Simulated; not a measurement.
Species: Mo IV. Configuration: [Ar] 3d10 4s1 4p6 4d3 5s1 (not the ground configuration).

Calculated with a radial shooting solver on a logarithmic mesh with Libxc functionals: scalar-relativistic Kohn-Sham, revPBE, spin-polarised, spherical densities, finite nucleus; open shells are filled with parallel spins first (spin-orbit coupling, left out, can overturn this in heavy ions); Fermi nuclear charge, rms radius 4.4091 fm.

Energy parts (eV):
| part | energy |
|---|---|
| total | -110056.210 |
| kinetic | 113477.591 |
| electron-nucleus | -263683.013 |
| Hartree | 43481.240 |
| exchange-correlation | -3332.027 |

Orbitals (lengths in bohr, moments of r in powers of bohr):
orbital  occ.  eigenvalue (eV)      <r^4>
1s up       1        -19865.63  7.207e-06
1s down     1        -19865.37  7.207e-06
2s up       1        -2842.220   0.001335
2s down     1        -2841.574   0.001335
2p up       3        -2545.106  0.0009571
2p down     3        -2544.571  0.0009567
3s up       1        -518.5858    0.06860
3s down     1        -518.0578    0.06836
3p up       3        -421.2381    0.07578
3p down     3        -420.6558    0.07535
3d up       5        -263.0316    0.08296
3d down     5        -262.2664    0.08193
4s up       1        -104.5638      2.620
4s down     0        -100.5391      2.607
4p up       3         -77.8104      3.974
4p down     3         -73.6961      3.999
4d up       3         -39.2350      12.07
4d down     0         -35.2438      13.14
5s up       1         -29.7268      78.56
5s down     0         -27.0652      83.79
5p up       0         -23.0856      140.2

The highest occupied level is 5s up at -29.727 eV. The configuration is held as typed, so some empty levels lie below it. The density falls to 0.001 e/bohr^3 at r = 3.75 bohr. The spin density at the nucleus is 164.1 e/bohr^3 (1s 0.8, 2s -0.6, 3s 0.5, 4s 137.7, 5s 25.7). Spin moment in Bohr magnetons: 5. The electron density at the nucleus is 9.263e+04 e/bohr^3 (large components only).

Run time: the run behind this took 0.28 s of wall time on one thread (processor not recorded).
